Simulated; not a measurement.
As2+, configuration [Ar] 3d10 4s2 4p1. Method: scalar-relativistic Kohn-Sham, r2SCAN, spin-polarised, spherical densities, finite nucleus; open shells are filled with parallel spins first; meta-GGA in the generalised Kohn-Sham scheme; Fermi nuclear charge, rms radius 4.0968 fm; computed with a radial shooting solver on a logarithmic mesh with Libxc functionals.

Local quantities along the radius. ELF = 1/(1 + alpha^2) is the electron localisation function; alpha = (tau - tau_W)/tau_unif compares the Pauli kinetic energy density with that of the uniform gas (summed over spins). tau is taken from the large components.

| r (bohr) | ELF | alpha |
|---|---|---|
| 0.002689 | 1.000 | 0.01922 |
| 0.003557 | 1.000 | 0.02031 |
| 0.004745 | 1.000 | 0.02224 |
| 0.006278 | 0.999 | 0.02531 |
| 0.008306 | 0.999 | 0.03030 |
| 0.01108 | 0.998 | 0.03898 |
| 0.01466 | 0.997 | 0.05414 |
| 0.01955 | 0.993 | 0.08480 |
| 0.02587 | 0.978 | 0.1498 |
| 0.03423 | 0.914 | 0.3059 |
| 0.04565 | 0.668 | 0.7042 |
| 0.0604 | 0.348 | 1.370 |
| 0.08056 | 0.323 | 1.448 |
| 0.1066 | 0.586 | 0.8397 |
| 0.141 | 0.783 | 0.5270 |
| 0.1881 | 0.733 | 0.6029 |
| 0.2489 | 0.356 | 1.346 |
| 0.332 | 0.276 | 1.621 |
| 0.4392 | 0.641 | 0.7477 |
| 0.5812 | 0.776 | 0.5377 |
| 0.7751 | 0.665 | 0.7090 |
| 1.026 | 0.333 | 1.414 |
| 1.368 | 0.206 | 1.964 |
| 1.81 | 0.527 | 0.9478 |
| 2.395 | 0.729 | 0.6100 |
| 3.194 | 0.473 | 1.056 |
| 4.226 | 0.064 | 3.829 |
| 5.637 | 0.002 | 25.35 |

On this mesh the ELF has minima near r = 0.070, 0.29, 1.4 bohr, which separate the shells, and maxima near 0.16 (0.79), 0.58 (0.78), 2.4 (0.73).

Self-consistent cycle (total energy in hartree, residual of the potential): 1: -2254.146089, 7e+00; 2: -2258.596631, 3e+00; 3: -2260.111639, 7e-01; 4: -2260.120223, 5e-01; 5: -2260.173460, 1e-01; 6: -2260.176697, 2e-02; 7: -2260.176762, 2e-03; 8: -2260.176764, 1e-04; 9: -2260.176764, 4e-05; 10: -2260.176764, 3e-05; 11: -2260.176764, 6e-06; 12: -2260.176764, 1e-05; 13: -2260.176764, 4e-07.

Cost: the calculation behind this needed 0.25 s of wall time on one thread (processor not recorded).
